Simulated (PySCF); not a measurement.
Structure problem from calculated spectra and properties.

Formula: C7H18InN3.

* 13C NMR: chemical shifts (computed TMS as zero) by class: 164.0 (1 C), 39.9 (2 C), 37.5 (2 C), -8.9 (2 C) ppm [GIAO KT2/pcSseg-1 (def2-TZVP on In)]
* Rotational structure: rotational constants A, B, C: 1.228, 0.480, 0.434 GHz [PBE0-D3(BJ)/def2-SVP]
* Polarisability: 150.3 au [PBE0/def2-SVPD]
* Dipole: 2.77 D [PBE0/def2-SVPD]
* NMR, other nuclei: isotropic shieldings of nuclei other than C and H, by class: 132 (2 N), 192 (1 N) ppm [GIAO KT2/pcSseg-1 (def2-TZVP on In)]
* 1H NMR: chemical shifts (computed TMS as zero) by class: 2.85 (6 H), 2.76 (6 H), -0.11 (6 H) ppm [GIAO KT2/pcSseg-1 (def2-TZVP on In)]

Electronic properties: PySCF, gas phase, density fitting. Levels stand in brackets. One conformer (not necessarily the lowest) at the PBE0-D3(BJ)/def2-SVP geometry, without solvent, vibrations or thermal averaging. Atoms past krypton carry effective core potentials; spin–orbit coupling is left out. Each NMR value is the plain mean over a class of atoms that symmetry, rotation or inversion makes alike.

Q: Give a SMILES that accounts for the data.

A: 7 carbons fall into 4 classes; from least to most shielded: carbon bonded to 3 N (164.0 ppm), carbon bonded to N and 3 H (39.9 ppm, 2 C), carbon bonded to N and 3 H (37.5 ppm, 2 C), carbon bonded to In and 3 H (-8.9 ppm, 2 C). Hydrogen classes from least to most shielded: 6 H on 2 like atoms (carbon bonded to N and 3 H) (2.85 ppm), 6 H on 2 like atoms (carbon bonded to N and 3 H) (2.76 ppm), 6 H on 2 like atoms (carbon bonded to In and 3 H) (-0.11 ppm). The other shieldings belong to: 132 ppm, nitrogen bonded to 2 C and In; 192 ppm, nitrogen bonded to 3 C. The optimised geometry has point group C2 and is an asymmetric top. Structure: InMe2(guanMe) (`CN(C)C1[N](C)[In]([CH3])([CH3])<-[N]=1C`). The assignments are read from this structure; whether some other isomer fits the data as well wasn't checked. NMR values of atoms bound to In lack the spin–orbit term that these neighbours bring.

Wall time of the runs with 29 atoms in the input: KT2/pcSseg-1 In:def2-TZVP NMR shielding, 1.8 min; TDDFT PBE0/def2-SVPD, 2.6 min; PBE0-D3(BJ)/def2-SVP geometry optimisation, 6.2 min. They ran on 2 threads of Intel Xeon Platinum 8259CL. Each time covers all that its run computed. The hosts were shared with other jobs, which can slow a run.
